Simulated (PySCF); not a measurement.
acetate (C2H3O2), SMILES CC(=O)[O-], charge -1. Atoms are numbered in the order given.

```xyz
7

C     -1.3476    -0.1579    -0.0091
C      0.2075     0.0179     0.0003
O      0.8942    -1.0413    -0.0944
O      0.6109     1.2136     0.1041
H     -1.7731     0.2488     0.9320
H     -1.6411    -1.2208    -0.1165
H     -1.7851     0.4334    -0.8402
```
Charge -1, spin multiplicity 1.

The structure is a stationary point at PBE-D3(BJ)/def2-SVPD.

Computed with PySCF 2.14.0 with PBE-D3(BJ)/def2-SVPD.

No scaling factor is applied to the harmonic values.

A small imaginary wavenumber (i) marks a very flat motion, where grid noise or a shallow saddle decides the sign.

Give all harmonic wavenumbers and intensities. (An estimate is asked for; the answer gives what the named calculation found.)


```csv
mode,ν (cm⁻¹),IR (km/mol),moving atoms (share of kinetic energy)
1,19i,0.0,H 92 %
2,420,1.9,"O 48 %, H 29 %, C 23 %"
3,588,3.7,"C 46 %, H 40 %, O 14 %"
4,604,5.9,"O 49 %, C 39 %, H 11 %"
5,849,47.0,"O 47 %, C 45 %, H 8 %"
6,947,6.2,"H 66 %, C 25 %, O 9 %"
7,981,2.0,"C 50 %, H 46 %"
8,1239,3.1,"H 77 %, C 21 %"
9,1324,258.6,"C 50 %, O 47 %"
10,1380,19.0,H 92 %
11,1395,3.0,H 96 %
12,1628,638.8,"C 70 %, O 28 %"
13,2937,57.6,H 97 %
14,3024,44.0,"H 91 %, C 9 %"
15,3036,56.6,"H 90 %, C 10 %"
```
